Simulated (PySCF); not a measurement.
PySCF input for (Z)-1,2-dibromo-1,2-difluoroethene (C2Br2F2), SMILES F/C(Br)=C(\F)Br, PBE/def2-TZVP. Coordinates come from a B3LYP-D3(BJ)/def2-SVP optimisation.

```python
import numpy as np
from pyscf import gto, scf, dft, lo
from pyscf.data import radii
from pyscf.prop.polarizability import rks as pol

mol = gto.M(
    atom='''
    F     0.00000000    1.32890105    2.01132813
    C     0.00000000    0.67126906    0.85846474
    Br    0.00000000    1.76236872   -0.66436405
    C     0.00000000   -0.67126906    0.85846474
    F     0.00000000   -1.32890104    2.01132813
    Br    0.00000000   -1.76236872   -0.66436404
    ''',
    basis='def2-TZVP',
    charge=0,
    spin=0,
    symmetry=True,
    max_memory=1600,
    verbose=4,
)
mf = dft.RKS(mol, xc='pbe').density_fit(auxbasis='def2-universal-jkfit')
mf.grids.level = 3
mf.conv_tol = 1e-10
mf.max_cycle = 100
mf.kernel()
mf.analyze()

# [left out here: the lines that compute and print the populations, bond orders and multipoles]
```

Log of the run:

```
[...]
MO #164 (A1 #57), energy= 3.25864278296302 occ= 0
MO #165 (B2 #54), energy= 3.2696265881894 occ= 0
MO #166 (A2 #27), energy= 3.34468365124906 occ= 0
MO #167 (B2 #55), energy= 3.41961034487115 occ= 0
MO #168 (B1 #29), energy= 3.47207604259947 occ= 0
MO #169 (B2 #56), energy= 3.65542497764455 occ= 0
MO #170 (A1 #58), energy= 3.65896977301626 occ= 0
MO #171 (A1 #59), energy= 3.76998476444394 occ= 0
MO #172 (A2 #28), energy= 3.81906064577013 occ= 0
MO #173 (B1 #30), energy= 3.83466021335826 occ= 0
MO #174 (B2 #57), energy= 3.85592950319671 occ= 0
MO #175 (A1 #60), energy= 3.87762066639328 occ= 0
MO #176 (A2 #29), energy= 3.90309478544422 occ= 0
MO #177 (B2 #58), energy= 3.95250684948014 occ= 0
MO #178 (B1 #31), energy= 3.95515390103543 occ= 0
MO #179 (B2 #59), energy= 4.06123717565571 occ= 0
MO #180 (A2 #30), energy= 4.07500140677809 occ= 0
MO #181 (A1 #61), energy= 4.08067964093652 occ= 0
MO #182 (A2 #31), energy= 4.15423989397759 occ= 0
MO #183 (B2 #60), energy= 4.16515961369569 occ= 0
MO #184 (A1 #62), energy= 4.16562934703377 occ= 0
MO #185 (A1 #63), energy= 4.36249172657575 occ= 0
MO #186 (B2 #61), energy= 4.44611829191153 occ= 0
MO #187 (B2 #62), energy= 4.51020488377751 occ= 0
MO #188 (B2 #63), energy= 4.65480393294737 occ= 0
MO #189 (A1 #64), energy= 4.82975820422516 occ= 0
MO #190 (B2 #64), energy= 5.39724561970355 occ= 0
MO #191 (B1 #32), energy= 6.68714264867901 occ= 0
MO #192 (A1 #65), energy= 6.69017023417522 occ= 0
MO #193 (A2 #32), energy= 6.69259140793586 occ= 0
MO #194 (B2 #65), energy= 6.70083753827536 occ= 0
MO #195 (B1 #33), energy= 6.76152095273298 occ= 0
MO #196 (A1 #66), energy= 6.79307646575489 occ= 0
MO #197 (A2 #33), energy= 6.83638156592925 occ= 0
MO #198 (B2 #66), energy= 6.87667915817696 occ= 0
MO #199 (B1 #34), energy= 6.99999462115203 occ= 0
MO #200 (A1 #67), energy= 7.07605833566232 occ= 0
MO #201 (A2 #34), energy= 7.11362452493997 occ= 0
MO #202 (A1 #68), energy= 7.14493413247472 occ= 0
MO #203 (B2 #67), energy= 7.21925571745165 occ= 0
MO #204 (B2 #68), energy= 7.40281452744703 occ= 0
MO #205 (A1 #69), energy= 7.40830333672191 occ= 0
MO #206 (B2 #69), energy= 7.60071559679427 occ= 0
MO #207 (B1 #35), energy= 8.11340033956185 occ= 0
MO #208 (A2 #35), energy= 8.16593882427003 occ= 0
MO #209 (A1 #70), energy= 8.18741097525596 occ= 0
MO #210 (B2 #70), energy= 8.29958501751712 occ= 0
MO #211 (B1 #36), energy= 8.519963078155 occ= 0
MO #212 (A1 #71), energy= 8.60562852563981 occ= 0
MO #213 (A2 #36), energy= 8.61524984780833 occ= 0
MO #214 (B2 #71), energy= 8.75564450832755 occ= 0
MO #215 (A1 #72), energy= 8.76617083170875 occ= 0
MO #216 (B2 #72), energy= 8.86269790413819 occ= 0
MO #217 (A1 #73), energy= 21.9136674702739 occ= 0
MO #218 (B2 #73), energy= 22.5422179089515 occ= 0
MO #219 (A1 #74), energy= 56.5290790255617 occ= 0
MO #220 (B2 #74), energy= 56.8946734230851 occ= 0
 ** Mulliken pop on meta-lowdin orthogonal AOs  **
 ** Mulliken pop  **
pop of  0 F 1s            1.99995
pop of  0 F 2s            1.82749
pop of  0 F 3s            0.00446
pop of  0 F 4s            0.00060
pop of  0 F 5s            0.00003
pop of  0 F 2px           1.90763
pop of  0 F 2py           1.82818
pop of  0 F 2pz           1.61496
pop of  0 F 3px           0.00221
pop of  0 F 3py           0.00350
pop of  0 F 3pz           0.00225
pop of  0 F 4px           0.00014
pop of  0 F 4py           0.00013
pop of  0 F 4pz           0.00014
pop of  0 F 3dxy          0.00043
pop of  0 F 3dyz          0.00294
pop of  0 F 3dz^2         0.00261
pop of  0 F 3dxz          0.00119
pop of  0 F 3dx2-y2       0.00053
pop of  0 F 4dxy          0.00003
pop of  0 F 4dyz          0.00034
pop of  0 F 4dz^2         0.00030
pop of  0 F 4dxz          0.00009
pop of  0 F 4dx2-y2       0.00007
pop of  0 F 4f-3          0.00001
pop of  0 F 4f-2          0.00004
pop of  0 F 4f-1          0.00017
pop of  0 F 4f+0          0.00007
pop of  0 F 4f+1          0.00004
pop of  0 F 4f+2          0.00006
pop of  0 F 4f+3          0.00001
pop of  1 C 1s            1.99986
pop of  1 C 2s            0.95575
pop of  1 C 3s            0.00772
pop of  1 C 4s            0.00127
pop of  1 C 5s            0.00017
pop of  1 C 2px           1.14122
pop of  1 C 2py           0.94369
pop of  1 C 2pz           0.74880
pop of  1 C 3px           0.00147
pop of  1 C 3py           0.00859
pop of  1 C 3pz           0.01018
pop of  1 C 4px           0.00022
pop of  1 C 4py           0.00183
pop of  1 C 4pz           0.00117
pop of  1 C 3dxy          0.00263
pop of  1 C 3dyz          0.00320
pop of  1 C 3dz^2         0.00428
pop of  1 C 3dxz          0.00427
pop of  1 C 3dx2-y2       0.00301
pop of  1 C 4dxy          0.00010
pop of  1 C 4dyz          0.00087
pop of  1 C 4dz^2         0.00034
pop of  1 C 4dxz          0.00037
pop of  1 C 4dx2-y2       0.00015
pop of  1 C 4f-3          0.00092
pop of  1 C 4f-2          0.00017
pop of  1 C 4f-1          0.00111
pop of  1 C 4f+0          0.00038
pop of  1 C 4f+1          0.00025
pop of  1 C 4f+2          0.00081
pop of  1 C 4f+3          0.00056
pop of  2 Br 1s           1.99997
pop of  2 Br 2s           1.99923
pop of  2 Br 3s           1.99763
pop of  2 Br 4s           1.91505
pop of  2 Br 5s           0.00323
pop of  2 Br 6s           0.00184
pop of  2 Br 2px          1.99998
pop of  2 Br 2py          1.99998
pop of  2 Br 2pz          1.99998
pop of  2 Br 3px          1.99975
pop of  2 Br 3py          1.99969
pop of  2 Br 3pz          1.99964
pop of  2 Br 4px          1.92956
pop of  2 Br 4py          1.65938
pop of  2 Br 4pz          1.42261
pop of  2 Br 5px          0.00159
pop of  2 Br 5py          0.00260
pop of  2 Br 5pz          0.00494
pop of  2 Br 6px          0.00017
pop of  2 Br 6py          0.00038
pop of  2 Br 6pz          0.00041
pop of  2 Br 3dxy         1.99989
pop of  2 Br 3dyz         1.99986
pop of  2 Br 3dz^2        1.99986
pop of  2 Br 3dxz         1.99988
pop of  2 Br 3dx2-y2      1.99988
pop of  2 Br 4dxy         0.00271
pop of  2 Br 4dyz         0.00455
pop of  2 Br 4dz^2        0.00255
pop of  2 Br 4dxz         0.00268
pop of  2 Br 4dx2-y2      0.00138
pop of  2 Br 5dxy         0.00014
pop of  2 Br 5dyz         0.00018
pop of  2 Br 5dz^2        0.00065
pop of  2 Br 5dxz         0.00005
pop of  2 Br 5dx2-y2      0.00023
pop of  2 Br 6dxy         0.00001
pop of  2 Br 6dyz         0.00004
pop of  2 Br 6dz^2        0.00003
pop of  2 Br 6dxz         0.00001
pop of  2 Br 6dx2-y2      0.00003
pop of  2 Br 4f-3         0.00007
pop of  2 Br 4f-2         0.00027
pop of  2 Br 4f-1         0.00065
pop of  2 Br 4f+0         0.00026
pop of  2 Br 4f+1         0.00014
pop of  2 Br 4f+2         0.00031
pop of  2 Br 4f+3         0.00008
pop of  3 C 1s            1.99986
pop of  3 C 2s            0.95575
pop of  3 C 3s            0.00772
pop of  3 C 4s            0.00127
pop of  3 C 5s            0.00017
pop of  3 C 2px           1.14122
pop of  3 C 2py           0.94369
pop of  3 C 2pz           0.74880
pop of  3 C 3px           0.00147
pop of  3 C 3py           0.00859
pop of  3 C 3pz           0.01018
pop of  3 C 4px           0.00022
pop of  3 C 4py           0.00183
pop of  3 C 4pz           0.00117
pop of  3 C 3dxy          0.00263
pop of  3 C 3dyz          0.00320
pop of  3 C 3dz^2         0.00428
pop of  3 C 3dxz          0.00427
pop of  3 C 3dx2-y2       0.00301
pop of  3 C 4dxy          0.00010
pop of  3 C 4dyz          0.00087
pop of  3 C 4dz^2         0.00034
pop of  3 C 4dxz          0.00037
pop of  3 C 4dx2-y2       0.00015
pop of  3 C 4f-3          0.00092
pop of  3 C 4f-2          0.00017
pop of  3 C 4f-1          0.00111
pop of  3 C 4f+0          0.00038
pop of  3 C 4f+1          0.00025
pop of  3 C 4f+2          0.00081
pop of  3 C 4f+3          0.00056
pop of  4 F 1s            1.99995
pop of  4 F 2s            1.82749
pop of  4 F 3s            0.00446
pop of  4 F 4s            0.00060
pop of  4 F 5s            0.00003
pop of  4 F 2px           1.90763
pop of  4 F 2py           1.82818
pop of  4 F 2pz           1.61496
pop of  4 F 3px           0.00221
pop of  4 F 3py           0.00350
pop of  4 F 3pz           0.00225
pop of  4 F 4px           0.00014
pop of  4 F 4py           0.00013
pop of  4 F 4pz           0.00014
pop of  4 F 3dxy          0.00043
pop of  4 F 3dyz          0.00294
pop of  4 F 3dz^2         0.00261
pop of  4 F 3dxz          0.00119
pop of  4 F 3dx2-y2       0.00053
pop of  4 F 4dxy          0.00003
pop of  4 F 4dyz          0.00034
pop of  4 F 4dz^2         0.00030
pop of  4 F 4dxz          0.00009
pop of  4 F 4dx2-y2       0.00007
pop of  4 F 4f-3          0.00001
pop of  4 F 4f-2          0.00004
pop of  4 F 4f-1          0.00017
pop of  4 F 4f+0          0.00007
pop of  4 F 4f+1          0.00004
pop of  4 F 4f+2          0.00006
pop of  4 F 4f+3          0.00001
pop of  5 Br 1s           1.99997
pop of  5 Br 2s           1.99923
pop of  5 Br 3s           1.99763
pop of  5 Br 4s           1.91505
pop of  5 Br 5s           0.00323
pop of  5 Br 6s           0.00184
pop of  5 Br 2px          1.99998
pop of  5 Br 2py          1.99998
pop of  5 Br 2pz          1.99998
pop of  5 Br 3px          1.99975
pop of  5 Br 3py          1.99969
pop of  5 Br 3pz          1.99964
pop of  5 Br 4px          1.92956
pop of  5 Br 4py          1.65938
pop of  5 Br 4pz          1.42261
pop of  5 Br 5px          0.00159
pop of  5 Br 5py          0.00260
pop of  5 Br 5pz          0.00494
pop of  5 Br 6px          0.00017
pop of  5 Br 6py          0.00038
pop of  5 Br 6pz          0.00041
pop of  5 Br 3dxy         1.99989
pop of  5 Br 3dyz         1.99986
pop of  5 Br 3dz^2        1.99986
pop of  5 Br 3dxz         1.99988
pop of  5 Br 3dx2-y2      1.99988
pop of  5 Br 4dxy         0.00271
pop of  5 Br 4dyz         0.00455
pop of  5 Br 4dz^2        0.00255
pop of  5 Br 4dxz         0.00268
pop of  5 Br 4dx2-y2      0.00138
pop of  5 Br 5dxy         0.00014
pop of  5 Br 5dyz         0.00018
pop of  5 Br 5dz^2        0.00065
pop of  5 Br 5dxz         0.00005
pop of  5 Br 5dx2-y2      0.00023
pop of  5 Br 6dxy         0.00001
pop of  5 Br 6dyz         0.00004
pop of  5 Br 6dz^2        0.00003
pop of  5 Br 6dxz         0.00001
pop of  5 Br 6dx2-y2      0.00003
pop of  5 Br 4f-3         0.00007
pop of  5 Br 4f-2         0.00027
pop of  5 Br 4f-1         0.00065
pop of  5 Br 4f+0         0.00026
pop of  5 Br 4f+1         0.00014
pop of  5 Br 4f+2         0.00031
pop of  5 Br 4f+3         0.00008
 [note: PySCF takes these on meta-Lowdin orbitals]
 ** Mulliken atomic charges  **
charge of    0F =     -0.20061
charge of    1C =      0.15464
charge of    2Br =      0.04597
charge of    3C =      0.15464
charge of    4F =     -0.20061
charge of    5Br =      0.04597
Dipole moment(X, Y, Z, Debye):  0.00000,  0.00000, -0.89618
Mulliken charges [-0.1104  0.0991  0.0113  0.0991 -0.1104  0.0113] spin [0. 0. 0. 0. 0. 0.]
lowdin charges [ 0.2446 -0.6418  0.3972 -0.6418  0.2446  0.3972] spin [0. 0. 0. 0. 0. 0.]
meta_lowdin charges [-0.2006  0.1546  0.046   0.1546 -0.2006  0.046 ] spin [0. 0. 0. 0. 0. 0.]
IAO charges [-0.211   0.1219  0.0891  0.1219 -0.211   0.0891] spin [0. 0. 0. 0. 0. 0.]
bond order F1-C2: Mayer 1.126, Wiberg (Lowdin) 1.802
bond order F1-Br3: Mayer 0.032, Wiberg (Lowdin) 0.114
bond order C2-Br3: Mayer 1.182, Wiberg (Lowdin) 1.685
bond order F1-C4: Mayer 0.025, Wiberg (Lowdin) 0.190
bond order C2-C4: Mayer 1.671, Wiberg (Lowdin) 1.931
bond order Br3-C4: Mayer 0.050, Wiberg (Lowdin) 0.230
bond order C2-F5: Mayer 0.025, Wiberg (Lowdin) 0.190
bond order C4-F5: Mayer 1.126, Wiberg (Lowdin) 1.802
bond order C2-Br6: Mayer 0.050, Wiberg (Lowdin) 0.230
bond order C4-Br6: Mayer 1.182, Wiberg (Lowdin) 1.685
bond order F5-Br6: Mayer 0.032, Wiberg (Lowdin) 0.114
dipole / D [ 0.      0.     -0.8962] traceless quadrupole (Buckingham) / D A [[-0.5566  0.      0.    ]
 [ 0.      0.8033 -0.    ]
 [ 0.     -0.     -0.2467]]
ESP charges [-0.0452  0.0335  0.0116  0.0335 -0.0452  0.0116]
Isotropic polarizability 64.8520157761
Polarizability anisotropy 37.5373654734
```

The run converged.
